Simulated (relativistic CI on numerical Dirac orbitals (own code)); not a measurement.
# Slater and spin-orbit integrals, Cm²²⁺

Method of calculation: Dirac-Coulomb-Breit CI, orbitals from a KLI potential per configuration, a model potential for QED, unscaled Slater integrals (own radial code, finite nucleus).

Slater integrals F^k, G^k are unscaled and averaged over j, outside the closed core [Kr] 4d10 4f14; ζ comes from projecting the Hamiltonian with its Breit term on Σ l·s of the shell.

- 5s2.5p6.5d6: F^2(5d,5d) = 144190, F^4(5d,5d) = 99598, ζ(5d) = 43251 cm⁻¹; <r>(5d) = 0.7269, <r^2>(5d) = 0.5935 (bohr units).
- 5s2.5p6.5d5.5f: F^2(5d,5d) = 144280, F^4(5d,5d) = 99654, ζ(5d) = 43466, F^2(5d,5f) = 132270, F^4(5d,5f) = 89987, G^1(5d,5f) = 163800, G^3(5d,5f) = 104700, G^5(5d,5f) = 76314, ζ(5f) = 6295.1 cm⁻¹; <r>(5d) = 0.7262, <r^2>(5d) = 0.5924, <r>(5f) = 0.8158, <r^2>(5f) = 0.754 (bohr units).
- 5s2.5p5.5d7: ζ(5p) = 434900, F^2(5d,5d) = 144290, F^4(5d,5d) = 99666, F^2(5p,5d) = 149600, G^1(5p,5d) = 185190, G^3(5p,5d) = 118230, ζ(5d) = 43481 cm⁻¹; <r>(5p) = 0.6541, <r^2>(5p) = 0.4791, <r>(5d) = 0.7262, <r^2>(5d) = 0.5924 (bohr units).

Problem. Give the Racah parameters of the d shell in 5s2.5p6.5d6.

Solution. B = F²/49 − 5F⁴/441 = 1813 cm⁻¹ and C = 35F⁴/441 = 7905 cm⁻¹.

Averages of the first 10 configurations, taken without configuration mixing, which lowers the lowest level and can move excited configurations by several eV; other configurations of the list can lie among them:

```csv
Configuration,Parity,States,Average energy above the lowest level (eV)
5s2.5p6.5d6,even,210,24.6
5s2.5p6.5d5.5f,odd,3528,167.6
5s2.5p5.5d7,odd,720,177.9
5s2.5p6.5d5.6s,even,504,158.6
5s2.5p4.5d8,even,675,333.3
5s2.5p6.5d5.5g,even,4536,293.2
5s.5p6.5d7,even,240,310.5
5s2.5p6.5d5.6p,odd,1512,210.5
5s2.5p6.5d4.6s2,even,210,296.2
5s2.5p6.5d4.5f.6s,odd,5880,303.0
```

Cost: the calculation behind this took 2.8 s (wall time) on one thread (processor not recorded).
